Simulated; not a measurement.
H2N, charge -1, singlet, geometry from GFN2-xTB (a state made from the parent by changing its charge) (a gas-phase anion, which may not be bound at this level); CAM-B3LYP/cc-pVDZ run with an electronic-structure code.

The program was given this input:
Input:
```yaml
crystal:
  periodic: [false, false, false]
  atoms:
    - {symbol: N, position_ang: [0.00830871, 0.14420838, 0.03600876]}
    - {symbol: H, position_ang: [-0.83900747, -0.45692595, -0.13059056]}
    - {symbol: H, position_ang: [0.78084648, -0.55253269, -0.12147079]}
basis:
  gaussian:
    orbitals: cc-pVDZ
hamiltonian:
  xc: cam_b3lyp
total_charge: -1
accuracy: high
```

What the program printed (banner, timings and long lists left out):

```
Functional definition: CAM-B3LYP
459 factors; integrals over basis functions are off by at most 2.0e-9 eV
142 factors; integrals over basis functions are off by at most 1.8e-9 eV
mean field evaluation 1: about -1518.5255 eV, gradient 8.4e0 eV
mean field evaluation 2: about -1518.6843 eV, gradient 4.1e0 eV
mean field evaluation 4: about -1518.7163 eV, gradient 3.0e-1 eV
mean field evaluation 8: about -1518.7154 eV, gradient 3.5e-3 eV
mean field evaluation 16: about -1518.7154 eV, gradient 6.0e-8 eV
mean field -1518.71540596 eV, -55.8117617466 hartree, gradient 2.3e-8 eV, S^2 0.000000; 0 other end points of the search recorded, 0 dependent functions left out
reference -1518.71541725 eV, -55.8117621615 hartree; 5, 5 occupied and 19, 19 virtual orbitals, 459 factors
Total energy: -1518.71541725 eV, -55.8117621615 hartree
```
